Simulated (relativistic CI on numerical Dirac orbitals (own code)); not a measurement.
# Sg31+: what numerical and physical settings do to a radial Dirac CI calculation

Reference input:

```
atom Sg  Z=106  charge=31  electrons=75
nucleus A=269  rms_radius_fm=5.9666
hamiltonian dirac-coulomb  breit=on  qed=on  c_scale=1
orbitals kli  potential=per-configuration
slater_scale 1
correlation none
mixing on
grid step=0.0125 r_max=6.3
scf mixing=0.4 start=green max_iterations=150 tolerance=2e-08 node_fill=0.05
configurations
  [Xe] 4f14 5d7
  [Kr] 4d10 4f14 5s2 5p5 5d8
  [Kr] 4d10 4f14 5s2 5p4 5d9
end
```

Computed lowest total energy -40210.54320 Ha, first excitation 27831.0 cm⁻¹, 36 SCF steps. Runs with settings changed; * marks those that are bad on purpose:

| Changed | Outcome | Lowest level | ΔE (Ha) | First excitation (cm⁻¹) | SCF steps | Message |
| --- | --- | --- | --- | --- | --- | --- |
| nuclear radius 7.7566 fm | converged | 5p⁶5d⁷ ⁴F9/2 | 30.7 | 27832.3 | 36 |  |
| Breit term off, iteration limit 30 | converged | 5p⁶5d⁷ ⁴F9/2 | -63.9 | 27553.0 | 36 |  |
| iteration limit 30 | converged | 5p⁶5d⁷ ⁴F9/2 | 0 | 27831.0 | 36 |  |
| SCF mixing 0.05 | converged | 5p⁶5d⁷ ⁴F9/2 | 1.16e-10 | 27831.0 | 41 |  |
| configuration list: extra electron * | refused |  |  |  | 0 | configuration [Kr] 4d10 4f14 5s2 5p4 5d9 6s has 76 electrons, the ion has 75 |
| charge 32 * | refused |  |  |  | 0 | configuration [Xe] 4f14 5d7 has 75 electrons, the ion has 74 |
